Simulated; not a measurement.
The numbers below are computed, except where a source is named.
Pu, 94 electrons, occupied as [Rn] 5f6 7s2.

Level of theory: Dirac Kohn-Sham, LDA (Slater exchange, Perdew-Wang correlation), spin-unpolarised, spherical densities, point nucleus; open shells fill j = l - 1/2 first (a radial shooting solver on a logarithmic mesh with Libxc functionals).

Energy parts (hartree):
total: -29677.3734
kinetic: 36868.8222
electron-nucleus: -77107.5250
Hartree: 11044.9788
exchange-correlation: -483.6494

Orbitals (lengths in bohr, moments of r in powers of bohr; <r^-3> diverges for s and p1/2; r(90%) holds 90 % of the orbital's charge):
orbital  occ.  eigenvalue (hartree)       <r^4>      <r>  r(90%)  <r^-3>  small-component weight
1s1/2       2             -4483.880   1.743e-07  0.01321  0.0245       -                1.34e-01
2s1/2       2             -844.2187  0.00002340  0.05465  0.0866       -                3.18e-02
2p1/2       2             -814.5667  0.00001331  0.04413  0.0749       -                3.19e-02
2p3/2       4             -657.9903  0.00002607  0.05465  0.0889   38190                2.67e-02
3s1/2       2             -214.4812   0.0008323   0.1425   0.211       -                1.09e-02
3p1/2       2             -201.0193   0.0007035   0.1337   0.203       -                1.09e-02
3p3/2       4             -164.7386    0.001147   0.1526   0.229    9558                9.35e-03
3d3/2       4             -143.6193   0.0007217   0.1314   0.204    1706                9.25e-03
3d5/2       6             -136.3479   0.0008292   0.1369   0.211    1296                8.88e-03
4s1/2       2             -55.22839     0.01673   0.3091   0.443       -                4.00e-03
4p1/2       2             -49.13446     0.01695   0.3070   0.445       -                3.90e-03
4p3/2       4             -39.56276     0.02640   0.3443   0.497    2551                3.30e-03
4d3/2       4             -29.91901     0.02732   0.3400   0.504   429.5                3.10e-03
4d5/2       6             -28.17196     0.03084   0.3510   0.519   317.2                2.96e-03
4f5/2       6             -15.47048     0.03163   0.3380   0.523   79.39                2.62e-03
4f7/2       8             -15.00662     0.03353   0.3434   0.531   74.08                2.56e-03
5s1/2       2             -12.31532      0.2933   0.6394   0.903       -                1.32e-03
5p1/2       2              -9.90815      0.3494   0.6636   0.945       -                1.22e-03
5p3/2       4              -7.56987      0.5522   0.7439    1.06   620.1                1.01e-03
5d3/2       4              -4.06107      0.9221   0.8287    1.21   86.85                8.10e-04
5d5/2       6              -3.71453       1.058   0.8572    1.25   63.07                7.64e-04
5f5/2       6              -0.08194       22.53    1.433    2.39   6.689                3.29e-04
5f7/2       0              -0.04548       35.70    1.519    2.57   5.917                3.07e-04
6s1/2       2              -1.78884       7.372    1.420    2.02       -                3.15e-04
6p1/2       2              -1.09771       12.46    1.596    2.31       -                2.48e-04
6p3/2       4              -0.73433       23.84    1.864    2.72   90.37                1.81e-04
7s1/2       2              -0.14767       568.3    4.093    6.03       -                3.42e-05

The highest occupied level is 5f5/2 at -2.230 eV. Summed over all electrons, <r^2> = 97.36 bohr^2, which gives a Langevin (diamagnetic) susceptibility term of -77.1 x 10^-6 cm^3/mol.

The run behind this took 0.3 s (wall time) on one thread (processor not recorded).
